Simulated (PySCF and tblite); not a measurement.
C₆H₇F, numbered as in [CH:1]#[C:2]/[CH:3]=[C:4](/[F:5])[CH2:6][CH3:7].

Geometries GFN2-xTB; weights from B3LYP-D3(BJ)/def2-SVP (IEF-PCM, dimethylsulfoxide) energies and GFN2-xTB thermal corrections, with symmetry numbers and mirror pairs. Conformers within 2.5 kcal/mol (GFN2-xTB free energy) were kept, 5 at most. Couplings: B3LYP/6-31G* with pcJ-1 on H, F (gas phase; spin-dipole term only for pairs with B, N, F, Si or P). Couplings are for ¹⁹F, ¹H. H–H couplings come out 0.1 to 0.9 Hz lower than with pcJ-1 on all atoms. (PySCF 2.14, tblite 0.8.)

Torsions listed: F5–C4–C6–C7. Of a mirror pair one member is shown.

```
conformer  shape  weight %
        1   -75°      98.7
        2   180°       1.3
```

**Question.** Give the couplings in each conformer and the averages at 298.15 K (pairs that fast motion interchanges averaged).

**Answer.** 
```
 coupling  pairs      1      2  average (Hz)
³J(H3,F5)      1   12.1   17.5          12.1
³J(F5,H6)      2   21.9    1.4          21.6
²J(H6,H6)      1  -13.7  -21.0         -13.8
³J(H6,H7)      6    7.7    7.9           7.7
²J(H7,H7)      3  -13.8  -14.2         -13.8
```

Computed couplings to fluorine can be off by tens of per cent at such levels.

The calculation behind this (14 atoms in its input) needed 82 s of wall time on one thread of Intel Xeon 6975P-C. The host was shared, so the time is rough.
